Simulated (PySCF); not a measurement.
Isomers of C2H9NSi2 and their computed core-level spectra.

Method: delta-SCF UKS SCAN, pcX-2 on the ionised atom, pcseg-1 elsewhere, spin-free X2C (PySCF 2.14.0). Geometries: GFN2-xTB; isolated species, one conformer each.

Line lists (1s up to Mg, 2p3/2 beyond; areas count atoms within a level, one atom standing for each set equivalent by bonding):
1. C 1s: 289.99 eV; N 1s: 403.73 eV; Si 2p3/2: 106.50 eV
2. C 1s: 289.85 (area 1), 289.90 (area 1) eV; N 1s: 404.60 eV; Si 2p3/2: 106.49 (area 1), 106.58 (area 1) eV
3. C 1s: 290.08 (area 1), 290.44 (area 1) eV; N 1s: 403.99 eV; Si 2p3/2: 106.68 (area 1), 106.92 (area 1) eV

Structures:
A. `N[SiH2]/C=C/[SiH3]`
B. `C1C[SiH2]N[SiH2]1`
C. `[SiH3]N[SiH2]C=C`

Which list belongs to which compound?

- 1 = B: no other candidate has these counts of sites. C 1s: 289.99 sp3 carbon bound to silicon (×2); N 1s: 403.73 nitrogen bridging silicon atoms; Si 2p3/2: 106.50 SiH2 silicon (×2).
- 2 = A: another candidate has the same counts of sites, so positions decide. C 1s: 289.85 alkene CH carbon, 289.90 alkene CH carbon; N 1s: 404.60 silicon-bound nitrogen; Si 2p3/2: 106.49 SiH3 silicon, 106.58 SiH2 silicon.
- 3 = C: another candidate has the same counts of sites, so positions decide. C 1s: 290.08 alkene CH carbon, 290.44 terminal =CH2 carbon; N 1s: 403.99 nitrogen bridging silicon atoms; Si 2p3/2: 106.68 SiH2 silicon, 106.92 SiH3 silicon.

The 2p values aren't plain energy differences: one relaxed spin-free 2p hole is combined with a matrix within the shell (ground-state 2p orbital-energy differences and spin–orbit coupling). 2p3/2, the mean of its two sublevels, lies a third of the splitting below the shell's mean and 2p1/2 two thirds above it; the statistical areas are 2:1.

Run times: 3 timed runs behind this (inputs of 14 atoms) took 28 s to 2.3 min of wall time each, on one thread (processor not recorded).
